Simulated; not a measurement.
Consider the substitution at a C–C bond: `CC=C=C[SiH3]` + `CCN` → ethylmethylamine + `C=C=C[SiH3]`.

Program: an electronic-structure code. Geometries: PBE0-D4/def2-TZVP. ΔE: electronic, gas phase. CCSD(T)/CBS is the MP2 limit (def2-TZVPP, def2-QZVPP) plus CCSD(T) − MP2 in def2-TZVPP, frozen cores. Functionals use def2-TZVPP. B3LYP here is the variant with VWN-RPA as its local correlation; programs differ in this. HSE06 is defined as in plane-wave codes. Each species was taken in one conformer, which may not be the lowest.

Question: Is it downhill or uphill in electronic energy at CCSD(T)/CBS, and by how much? (Best estimate.)

Answer: The calculation gave: Uphill: ΔE = +33.6 kJ/mol.

Question: What do these levels give: B3LYP-D4, r2SCAN0-D4, HSE06-D4, CAM-B3LYP-D4, B2PLYP, r2SCAN, BHLYP, CAM-B3LYP, RPA@PBE/def2-TZVPP, CCSD/def2-TZVPP, MP2/def2-QZVPP, SCS-MP2/def2-QZVPP? (Best estimate.)

Answer: the program gave: B3LYP-D4 31.4, r2SCAN0-D4 32.9, HSE06-D4 33.7, CAM-B3LYP-D4 30.4, B2PLYP 32.6, r2SCAN 32.4, BHLYP 31.1, CAM-B3LYP 30.3, RPA@PBE/def2-TZVPP 30.1, CCSD/def2-TZVPP 32.0, MP2/def2-QZVPP 35.5, SCS-MP2/def2-QZVPP 33.8 kJ/mol.

Largest T1 diagnostic among the species: 0.012.

Leaving LDA and LC-ωPBE aside and taking each functional with its dispersion term where it has one, the values, not all of them listed here, spread over 3.8 kJ/mol, from CAM-B3LYP-D4 to PBE-QIDH. LDA lies −3.0 kJ/mol from PBE without D4. At CCSD(T), def2-SVP lies −4.0 kJ/mol from the extrapolated value and def2-TZVPP −1.1 kJ/mol.

Wall-clock times of runs on species here (10 to 13 atoms): PBE0-D4/def2-TZVPP single point (4 runs), 1.2 to 3.3 s each; CCSD(T)/def2-SVP single point (4 runs), 1.2 to 3.7 s each; PBE0-D4/def2-TZVP relaxation (4 runs), 7.5 to 33 s each; PBE0-D4/def2-TZVP vibrational analysis (4 runs), 47 s to 2.7 min each. They ran on 2 to 4 threads of Arm Neoverse V1 or Intel Xeon Platinum 8581C (where recorded). Some hosts were shared, and the program was a development build.
